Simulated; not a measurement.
A nudged elastic band was laid between two geometries of CH5FGeOSi (10 atoms, charge 0, multiplicity 1).

Computed with an electronic-structure code, RKS PBE-D4/def2-SVP.

```json
{
  "movable images": "9",
  "climbing image": "yes",
  "spring": "5.0 eV/Å²",
  "optimiser": "quadratic models (default)",
  "start path": "through a guess of the saddle point",
  "force threshold": "0.05 eV/Å",
  "iteration limit": "33",
  "end points": "relaxed"
}
```

Image 0:

```xyz
10
Properties=species:S:1:pos:R:3
F -1.917 -0.498 0.790
C -0.655 0.065 1.064
O 0.334 -0.915 1.061
Ge 0.923 -0.971 -0.721
Si -0.171 1.146 -0.495
H -0.723 0.526 2.077
H 2.467 -1.138 -0.690
H 0.284 -2.167 -1.480
H -1.256 1.640 -1.411
H 0.797 2.260 -0.192
```

Image 10:

```xyz
10
Properties=species:S:1:pos:R:3
F -1.910 -0.576 0.315
C -0.664 -0.118 0.712
O 0.279 -1.195 0.549
Ge 0.963 -0.919 -1.623
Si 0.047 1.157 -0.599
H -0.738 0.135 1.795
H 2.419 -0.559 -1.026
H -0.087 -2.033 0.909
H -1.134 1.902 -1.166
H 0.909 2.155 0.137
```

**Question.** What changes between the two ends?

**Answer.** Bonds broken: Ge4–H8. Bonds formed: O3–H8.

**Question.** What energy profile does the band end with?

**Answer.** The run converged. The highest image is number 4 of 0 to 10, 2.03 eV above the first end and 1.37 eV above the last; the last end lies 0.67 eV above the first. A vibrational analysis at the climbing image gives one clearly imaginary mode, 1238i cm⁻¹: a first-order saddle point. The orbitals stay closed-shell, which can raise the energy where a bond breaks towards radicals; this wasn't checked here.

| image | path coordinate (Å) | energy (eV) | Ge4–H8 (Å) | O3–H8 (Å) |
| --- | --- | --- | --- | --- |
| 0 | 0.00 | 0.00 | 1.55 | 2.83 |
| 1 | 0.48 | 0.03 | 1.55 | 2.76 |
| 2 | 0.96 | 0.31 | 1.53 | 2.44 |
| 3 | 1.44 | 1.23 | 1.53 | 1.95 |
| 4 | 1.92 | 2.03 | 1.63 | 1.45 |
| 5 | 2.22 | 1.58 | 1.81 | 1.13 |
| 6 | 2.51 | 1.10 | 2.12 | 1.00 |
| 7 | 2.81 | 0.90 | 2.40 | 0.98 |
| 8 | 3.10 | 0.75 | 2.67 | 0.98 |
| 9 | 3.40 | 0.68 | 2.88 | 0.98 |
| 10 | 3.69 | 0.67 | 2.96 | 0.98 |

**Question.** What is the geometry of the highest image?

**Answer.** 
```xyz
10
Properties=species:S:1:pos:R:3
F -1.946 -0.622 0.552
C -0.715 -0.054 0.903
O 0.289 -1.038 0.945
Ge 0.985 -0.956 -1.147
Si -0.096 1.113 -0.534
H -0.832 0.360 1.933
H 2.551 -0.850 -1.069
H 0.071 -1.914 -0.192
H -1.118 1.801 -1.397
H 0.893 2.110 0.009
```

**Question.** What are the harmonic wavenumbers there?

**Answer.** 1238i, 80, 189, 250, 311, 373, 457, 497, 543, 557, 622, 637, 739, 876, 890, 980, 1020, 1204, 1275, 1755, 1973, 2148, 2172, 2939 cm⁻¹.

The band took 13 iterations and roughly 11 core-minutes.

Run time: 5.7 min on 2 threads of Intel(R) Xeon(R) Platinum 8259CL CPU @ 2.50GHz (Skylake/Cascade Lake), on a shared host, peak memory 0.19 GiB.
